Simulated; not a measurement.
Reactions of C₂H₁₀BNSi, SMILES `CNB(C)[SiH3]`.

Program: an electronic-structure code. Geometries: PBE0-D4/def2-TZVP. ΔE: electronic, gas phase. CBS: MP2 limit from def2 TZ/QZ plus the TZ coupled-cluster correction, frozen cores. This one scheme is used for every species. Functionals use def2-TZVPP. One conformer a species, not always the lowest.

```
                                     reaction  ωB97M-V (kJ/mol)  PBE-D4 (kJ/mol)  CCSD(T)/CBS(def2) (kJ/mol)
          `CNB(C)[SiH3]` → `CB[SiH3]` + `C=N`               278              285                         275
  `CNB(C)[SiH3]` + H–F → `CNB(F)[SiH3]` + CH₄              -138             -129                        -128
     `CNB(C)[SiH3]` + HCl → `CNB(C)Cl` + SiH₄              -117             -102                        -112
`CNB(C)[SiH3]` + H₂O → `CB(O)[SiH3]` + CH₃NH₂                 7               11                          13
```

Largest T1 diagnostic: 0.013, for `CB(O)[SiH3]`.

Wall times of runs on species here: PBE0-D4/def2-TZVP vibrational analysis (11 runs), 0.8 s to 4.3 min each. They ran on 2 to 4 threads of Arm Neoverse V2 or Intel Xeon Platinum 8259CL (where recorded). Some shared hosts; development build.
